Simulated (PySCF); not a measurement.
A PySCF script (with the pyscf-properties extension) for the NMR shieldings of `C[CH2][GeH2][CH2][Si@H](C)[SiH3]`, C$_{4}$H$_{16}$GeSi$_{2}$, on a GFN2-xTB geometry:

```python
import basis_set_exchange as bse
import numpy as np
from pyscf import gto, dft
from pyscf.prop import nmr

atoms = """
C     2.947106   -0.738347    0.102178
C     2.284036    0.408369    0.852281
Ge    1.160559    1.535327   -0.327237
C    -0.153273    0.484172   -1.355043
Si   -1.256209   -0.631051   -0.267506
C    -2.520638   -1.466525   -1.425411
Si   -2.284298    0.575052    1.425282
H     3.567176   -0.355420   -0.707094
H     2.195236   -1.396807   -0.329194
H     3.577916   -1.329155    0.765160
H     1.663721    0.012262    1.658269
H     3.049608    1.030052    1.319257
H     0.459026    2.591403    0.492995
H     2.046817    2.303988   -1.286969
H    -0.775907    1.175481   -1.922786
H     0.384536   -0.119590   -2.086355
H    -0.392451   -1.717800    0.249574
H    -3.142495   -2.166382   -0.875867
H    -2.037152   -2.018394   -2.226616
H    -3.181038   -0.736639   -1.885500
H    -2.817943    1.862613    0.967380
H    -1.366530    0.878023    2.528581
H    -3.412557   -0.153650    2.014651
"""
names = dict.fromkeys(["C", "Ge", "Si", "H"], "pcSseg-1")
basis = {el: gto.basis.parse(bse.get_basis(n, elements=[el], fmt="nwchem")) for el, n in names.items()}
mol = gto.M(atom=atoms, basis=basis, charge=0, verbose=0)
mf = dft.RKS(mol, xc="PBE0")
mf.grids.level = 2
mf.grids.alignment = dft.numint.BLKSIZE   # the property module wants whole blocks of grid points
mf.conv_tol = 1e-9
mf.kernel()

calc = nmr.RKS(mf)   # GIAO
C = mf.mo_coeff
Co = C[:, mf.mo_occ > 0]
resp = mf.gen_response(singlet=True, hermi=2)
def vind(x):   # induced exchange potential for any number of trial vectors
    d = np.einsum("pi,xij,qj->xpq", C, 2 * x.reshape(-1, C.shape[1], Co.shape[1]), Co, optimize=True)
    return np.einsum("xpq,pi,qj->xij", resp(d - d.transpose(0, 2, 1)), C, Co, optimize=True).ravel()
mo1, _ = nmr.rhf.solve_mo1(calc, with_cphf=vind)
sigma = calc.kernel(mo1)
for i, s in enumerate(sigma):   # ppm
    print("%2d %-2s %9.2f" % (i, mol.atom_pure_symbol(i), np.trace(s) / 3))
```

Q: What are the results?

A: 
```
 0 C     174.95
 1 C     179.20
 2 Ge   1468.58
 3 C     193.99
 4 Si    394.43
 5 C     187.86
 6 Si    467.33
 7 H      30.72
 8 H      30.56
 9 H      30.25
10 H      30.71
11 H      30.80
12 H      27.77
13 H      27.66
14 H      31.86
15 H      31.33
16 H      27.24
17 H      31.53
18 H      31.28
19 H      31.51
20 H      28.34
21 H      28.25
22 H      28.41
```

These numbers come from an equivalent density-fitted implementation of the same equations, which agrees with the script to about 0.01 ppm for H and up to a few tenths of a ppm for heavy atoms, so last digits may differ.

Relativistic effects, spin–orbit coupling among them, are left out; they matter for Ge and for the light atoms bonded to it.

Size and cost of the density-fitted run: 237 basis functions, 54 s wall time on 1 thread of an Arm Neoverse V1, shared host; peak memory 1.1 GiB.
